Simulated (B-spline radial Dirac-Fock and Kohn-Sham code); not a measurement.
## Rn⁸²⁺: scattering cross sections and density moments

System: radon as Rn⁸²⁺, [He] 2s2.

The computed values come from a radial atomic solver: Dirac-Fock orbitals of the configuration average with a finite nucleus.

- Sum of ⟨r⟩: 0.1503 bohr
- Sum of ⟨r²⟩: 0.009297 bohr²
- Sum of ⟨1/r⟩: 275.88 per bohr
- Langevin diamagnetic susceptibility: -0.00736 × 10⁻⁶ cm³/mol
- Lamb shielding (α²/3)Σ⟨1/r⟩: 4897 ppm

Coherent scattering is the Thomson cross section weighted by f₀², without anomalous dispersion; incoherent scattering is Klein-Nishina weighted by S. The Lamb formula is the non-relativistic shielding expression. Electron correlation is left out. A dash stands where the photon energy is too low for the impulse approximation behind that column.

| hν (keV) | coherent (b) | incoherent (b) | incoherent per electron (b) |
| --- | --- | --- | --- |
| 5 | 10.61 | – | – |
| 8.0478 | 10.57 | – | – |
| 20 | 10.19 | – | – |
| 30 | 9.674 | – | – |
| 50 | 8.335 | – | – |
| 100 | 5.238 | – | – |
| 200 | 2.633 | 0.9456 | 0.236 |
| 500 | 0.7860 | 0.9308 | 0.233 |

Incoherent scattering overtakes coherent scattering between 200 and 500 keV.
